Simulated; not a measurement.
A set of 12 reactions (group exchange), with CCSD(T)/CBS values in kJ/mol:

```json
{"reaction": "`B[SiH](C)N=C` + SiH₄ → `B[SiH](C)[SiH3]` + `C=N`", "ΔE": "30.4"}
{"reaction": "`C[SiH2][AlH][O][SiH3]` + `CCO` → `C[SiH2][AlH][CH2]O` + `CO[SiH3]`", "ΔE": "251.9"}
{"reaction": "`C=C(Cl)[SiH2]S` + SiH₄ → `C=C(Cl)[SiH2][SiH3]` + H₂S", "ΔE": "57.7"}
{"reaction": "`CCO[SiH2]Cl` + BH₃ → `B[SiH2]OCC` + HCl", "ΔE": "134.1"}
{"reaction": "`C#C[SiH2]C[SiH3]` + CH₃OH → `C#C[SiH2]CO` + `C[SiH3]`", "ΔE": "20.0"}
{"reaction": "`C[SiH](Br)Br` + `S[CH2][SbH2]` → `C[CH](S)[SbH2]` + `Br[SiH2]Br`", "ΔE": "51.7"}
{"reaction": "`[GeH3][GeH2][GeH2][GeH2][GeH2][GeH3]` + GeH₄ → `[GeH3][GeH2][GeH2][GeH2][GeH3]` + `[GeH3][GeH3]`", "ΔE": "10.5"}
{"reaction": "`[CH3][In]([Cl])[C]#N` + SiH₄ → `[CH3][In]([SiH3])[Cl]` + `C#N`", "ΔE": "5.5"}
{"reaction": "`C[C@@H]1[AlH][Si@H]1[SiH3]` + CH₄ → `C[C@H]1[AlH][Si@@H]1C` + SiH₄", "ΔE": "23.7"}
{"reaction": "`[CH3][GeH]([Cl])[CH]=O` + `ClCI` → `[CH3][GeH]([Cl])[I]` + `O=CCCl`", "ΔE": "-149.9"}
{"reaction": "`[SiH3][GeH]([Cl])[BH]Cl` + `CCCl` → `C[CH2][GeH]([SiH3])[Cl]` + `ClBCl`", "ΔE": "-140.2"}
{"reaction": "`N=C[CH2][GaH][NH2]` + SiH₄ → `N=CC[SiH3]` + `[NH2][GaH2]`", "ΔE": "3.6"}
```

Calculated with an electronic-structure code (gas phase, PBE0-D4/def2-TZVP geometries, no zero-point term in ΔE). CCSD(T)/CBS is the MP2 limit (def2-TZVPP, def2-QZVPP) plus CCSD(T) − MP2 in def2-TZVPP, frozen cores. This one scheme is used for every species. Functionals use def2-TZVPP. B3LYP here is the variant with VWN-RPA as its local correlation; programs differ in this. Elements past krypton have def2 core potentials. For Br, Ga, Ge, I, In, Sb outer-core shells are correlated without core-valence functions, which leaves a few kJ/mol of doubt a bond. Scalar relativity is left out up to krypton. One conformer a species, not always the lowest.

(1) Give the mean, mean absolute and largest difference (level minus CCSD(T)/CBS, kJ/mol) for: PBE-D4, r2SCAN-D4, B3LYP-D4, ωB97X-V, B2PLYP, PBE, PBE0, HF/def2-TZVPP, SCS-MP2/def2-TZVPP, CCSD(T)/def2-TZVPP, HF/def2-QZVPP, MP2/def2-QZVPP, HF/CBS(def2), CCSD/CBS(def2). (Estimate.)

The largest T1 diagnostic in the set is 0.014, for `[NH2][GaH2]` (customary mark 0.02).

CCSD(T)/CBS is a level of theory with its own doubt, and the functionals carry their triple-zeta basis error, so these figures describe this set and don't rank the functionals.

Answers

(1) The program gave:
| level | mean | mean absolute | largest |
| --- | --- | --- | --- |
| PBE-D4 | -5.5 | 9.3 | -18.8 |
| r2SCAN-D4 | -2.2 | 3.9 | -6.5 |
| B3LYP-D4 | -0.9 | 2.5 | -6.7 |
| ωB97X-V | -1.8 | 3.0 | -7.9 |
| B2PLYP | 0.1 | 2.7 | 6.0 |
| PBE | -5.8 | 10.2 | -18.3 |
| PBE0 | -4.7 | 7.1 | -12.7 |
| HF/def2-TZVPP | 2.5 | 11.5 | -23.9 |
| SCS-MP2/def2-TZVPP | 2.4 | 5.1 | 11.7 |
| CCSD(T)/def2-TZVPP | -0.2 | 1.9 | 6.3 |
| HF/def2-QZVPP | 2.7 | 12.1 | 24.2 |
| MP2/def2-QZVPP | 2.2 | 5.4 | 11.3 |
| HF/CBS(def2) | 2.7 | 12.2 | 24.4 |
| CCSD/CBS(def2) | 0.0 | 1.4 | -3.5 |

Wall-clock times of runs on species here (2 to 20 atoms): PBE-D4/def2-TZVPP single point (44 runs), 0.2 to 8 s each on 2 to 11 threads, plus one NVIDIA H100 GPU for 3 of the runs; B3LYP-D4/def2-TZVPP single point (44 runs), 0.25 to 17 s each on 2 to 11 threads, plus one NVIDIA H100 GPU for 3 of the runs; wB97X-V/def2-TZVPP single point (44 runs), 0.45 to 22 s each on 2 to 11 threads, plus one NVIDIA H100 GPU for 3 of the runs; CCSD(T)/def2-QZVPP single point (13 runs), 0.95 to 87 s each on 2 to 4 threads, plus one NVIDIA H100 GPU for 3 of the runs; MP2/def2-QZVPP single point (30 runs), 3.9 to 45 s each on 2 to 11 threads, plus one NVIDIA H100 GPU for 4 of the runs; PBE0-D4/def2-TZVP vibrational analysis (30 runs), 1.5 s to 5.1 min each on 2 to 4 threads, plus one NVIDIA H100 GPU for one of the runs. They ran on various AMD EPYC, Arm Neoverse and Intel Xeon processors (where recorded). Some hosts and some GPUs were shared with other jobs. The program was a development build.
